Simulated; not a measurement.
Reactions of CH₃AlFN (`N=[CH][AlH][F]`).

Computed with an electronic-structure code on PBE0-D4/def2-TZVP structures; ΔE is electronic, products minus reactants. CCSD(T)/CBS adds triple-zeta CCSD(T) − MP2 to the extrapolated MP2 energy (def2 sets, frozen cores). This one scheme is used for every species. For Br, Ge, Se outer-core shells are correlated without core-valence functions, which leaves a few kJ/mol of doubt a bond. Scalar relativity is left out up to krypton. Each species was taken in one conformer, which may not be the lowest. Close contacts that the SMILES don't draw, and that count in the energies: H···Si 1.62 Å in `C[Si]1(Cl)C[SiH2]1`; S···Al 2.56 Å in `[F][AlH][CH2][SiH2]S`.

```
                                                                           reaction  CCSD(T)/CBS(def2) (kcal/mol)
`N=[CH][AlH][F]` + `C[Si]1(Cl)C[SiH2]1` → `[CH3][AlH][CH]=N` + `F[Si]1(Cl)C[SiH2]1`                             ?
                 `N=[CH][AlH][F]` + `O[SiH](S)S` → `N=[CH][AlH][OH]` + `F[SiH](S)S`                           2.3
                              `N=[CH][AlH][F]` + `C[SeH]` → `C[Se][AlH][F]` + `C=N`                         -31.1
                       `N=[CH][AlH][F]` + `C=CCCCl` → `N=[CH][AlH2]` + `C=CCC(F)Cl`                             ?
               `N=[CH][AlH][F]` + `B[SiH](C)S` → `N=[CH][Al]([F])[SH]` + `B[SiH2]C`                         -15.1
                    `N=[CH][AlH][F]` + `O=[CH][GeH3]` → `[F][AlH][GeH3]` + `N=CC=O`                         -14.9
    `N=[CH][AlH][F]` + `CO[CH2][AlH][CH3]` → `CO[CH2][AlH][F]` + `[CH3][AlH][CH]=N`                          -0.9
                 `N=[CH][AlH][F]` + `S[SiH2]CCl` → `[F][AlH][CH2][SiH2]S` + `N=CCl`                         -22.8
                               `N=[CH][AlH][F]` + `FCBr` → `[F][AlH][Br]` + `N=CCF`                             ?
                                    `N=[CH][AlH][F]` + H₂S → `[F][AlH][SH]` + `C=N`                         -30.5
```

**Question.** Fill in the missing values. (Estimate.)

**Answer.** Computed: `N=[CH][AlH][F]` + `C[Si]1(Cl)C[SiH2]1` → `[CH3][AlH][CH]=N` + `F[Si]1(Cl)C[SiH2]1`: +10.7 kcal/mol; `N=[CH][AlH][F]` + `C=CCCCl` → `N=[CH][AlH2]` + `C=CCC(F)Cl`: +64.0 kcal/mol; `N=[CH][AlH][F]` + `FCBr` → `[F][AlH][Br]` + `N=CCF`: -52.0 kcal/mol.

Largest T1 diagnostic: 0.015, for `N=CC=O`.

Wall-clock times of runs on species here (3 to 14 atoms): PBE0-D4/def2-TZVP relaxation (29 runs), 0.6 s to 1.8 min each; PBE0-D4/def2-TZVP vibrational analysis (26 runs), 2.9 s to 5.8 min each. They ran on 2 to 4 threads of various AMD EPYC, Arm Neoverse and Intel Xeon processors (where recorded). Some hosts were shared with other jobs. The program was a development build.
